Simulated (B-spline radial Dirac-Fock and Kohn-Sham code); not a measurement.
## Electron momentum distribution of Md⁸⁴⁺: Compton profiles

System: Md⁸⁴⁺, [Ne] 3s2 3p5.

Input file task.json (cfg lists n, l and occupation; rrms is the nuclear radius in fm):

```json
{"items": [{
  "Z": 101,
  "q": 84,
  "cfg": [[1, 0, 2], [2, 0, 2], [2, 1, 6], [3, 0, 2], [3, 1, 5]],
  "A": 258,
  "rrms": 5.8921,
  "do": ["scatter"],
  "s": [0.0, 0.05, 0.1, 0.15, 0.2, 0.25, 0.3, 0.35, 0.4, 0.45, 0.5, 0.6, 0.7, 0.8, 0.9, 1.0, 1.1, 1.2, 1.4, 1.6, 1.8, 2.0, 2.5, 3.0, 3.5, 4.0, 5.0, 6.0],
  "pz": [0, 0.1, 0.14, 0.2, 0.27, 0.38, 0.53, 0.74, 1.0, 1.4, 2.0, 2.8, 3.9, 5.5, 7.7, 11.0, 15.0, 21.0, 29.0, 41.0, 57.0],
  "hv_scatter": [2000, 8047.8, 10000, 17479.3, 50000, 100000, 200000, 500000]
}]}
```

Launch: `python xray_run.py task.json out`

The computed values come from a radial B-spline solver: the impulse approximation on Dirac-Fock orbitals of the configuration average with a finite nucleus. pz is in atomic units of momentum; subshell profiles are per electron, for a selection of subshells; open shells are spread over both j values by their weights.

```
 pz  J total   J 2s1/2  J 2p3/2   J 3p1/2   J 3p3/2
  0   0.3736    0.0228   0.0135    0.0272    0.0305
  1   0.3725    0.0227   0.0135    0.0272    0.0305
1.4   0.3714    0.0227   0.0135    0.0272    0.0305
  2   0.3692    0.0226   0.0135    0.0272    0.0305
2.8   0.3649    0.0224   0.0135    0.0271    0.0304
3.9   0.3568    0.0220   0.0135    0.0270    0.0302
5.5   0.3405    0.0213   0.0134    0.0266    0.0295
7.7   0.3108    0.0200   0.0134    0.0253    0.0275
 11   0.2566    0.0175   0.0132    0.0216    0.0217
 15   0.1926    0.0141   0.0126    0.0150    0.0131
 21   0.1271   0.00907   0.0112   0.00631   0.00440
 29  0.08455   0.00427  0.00838   0.00171   0.00171
 41  0.04971   0.00120  0.00452   0.00113   0.00151
 57  0.02450  0.000550  0.00169  0.000837  0.000722
```

J(0) = 0.3736. The 3p3/2 subshell gives the largest part, 27 %.

Mean momentum ⟨p⟩ by subshell (a.u.): 1s1/2 135, 2s1/2 48.4, 2p1/2 62.0, 2p3/2 46.7, 3s1/2 25.3, 3p1/2 29.7, 3p3/2 25.3.
